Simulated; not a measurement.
All-electron atom: Sg15+ in [Rn] 5f5 (the NIST ground configuration).

All-electron calculation, Dirac Kohn-Sham, relativistic LDA (MacDonald-Vosko exchange, VWN5 correlation), spin-unpolarised, spherical densities, finite nucleus; open shells fill j = l - 1/2 first; Fermi nuclear charge, rms radius 5.97 fm (estimated from 0.836 A^(1/3) + 0.57 fm). Program: a radial shooting solver on a logarithmic mesh with Libxc functionals.

Energy parts (Ry):
part                        energy
total                  -81066.8551
kinetic                108752.7033
electron-nucleus      -216162.3207
Hartree                 27294.2042
exchange-correlation     -951.4419

Orbitals (lengths in bohr, moments of r in powers of bohr; <r^-3> diverges for s and p1/2):
orbital,occ.,eigenvalue (Ry),<r^-3>,small-component weight
1s1/2,2,-12054.16,-,1.77e-01
2s1/2,2,-2405.894,-,4.32e-02
2p1/2,2,-2337.436,-,4.36e-02
2p3/2,4,-1762.642,59140,3.43e-02
3s1/2,2,-652.6559,-,1.51e-02
3p1/2,2,-620.1846,-,1.51e-02
3p3/2,4,-482.7211,15660,1.24e-02
3d3/2,4,-432.2107,2834,1.23e-02
3d5/2,6,-406.9540,1982,1.17e-02
4s1/2,2,-197.3667,-,5.81e-03
4p1/2,2,-181.8695,-,5.72e-03
4p3/2,4,-143.4184,4478,4.65e-03
4d3/2,4,-119.2074,785.6,4.44e-03
4d5/2,6,-112.5952,531.3,4.21e-03
4f5/2,6,-80.61248,142.4,3.87e-03
4f7/2,8,-78.69811,130.4,3.77e-03
5s1/2,2,-65.38556,-,2.17e-03
5p1/2,2,-58.63718,-,2.07e-03
5p3/2,4,-47.70694,1281,1.67e-03
5d3/2,4,-37.70344,204.4,1.46e-03
5d5/2,6,-36.01222,136.9,1.38e-03
5f5/2,5,-24.06405,28.82,1.05e-03
5f7/2,0,-23.68499,26.27,1.02e-03
6s1/2,2,-26.48896,-,7.64e-04
6p1/2,2,-23.84054,-,7.04e-04
6p3/2,4,-20.74900,369.4,5.80e-04
6d3/2,0,-16.97666,55.69,4.86e-04
6d5/2,0,-16.51351,37.93,4.67e-04
7s1/2,0,-14.19611,-,3.42e-04

The highest occupied level is 6p3/2 at -282.30 eV. The configuration is held as typed, so some empty levels lie below it. The density falls to 0.001 e/bohr^3 at r = 2.28 bohr. The electron density at the nucleus is 2.01e+07 e/bohr^3. For comparison, the ionisation energy in NIST's Atomic Spectra Database is 339 eV (theoretical). In exact Kohn-Sham theory the highest level is minus the ionisation energy, but local and semilocal functionals leave it too shallow, through self-interaction and a potential that decays too fast; potentials with the right tail come closer. Summed over all electrons, <r^2> = 23.59 bohr^2, which gives a Langevin (diamagnetic) susceptibility term of -18.7 x 10^-6 cm^3/mol.

Beside tabulated values, note that spin-unpolarised runs miss the spin-polarisation part of the exchange energy of open shells.

Timing: the run behind this took 0.2 s of wall time on one thread (processor not recorded).
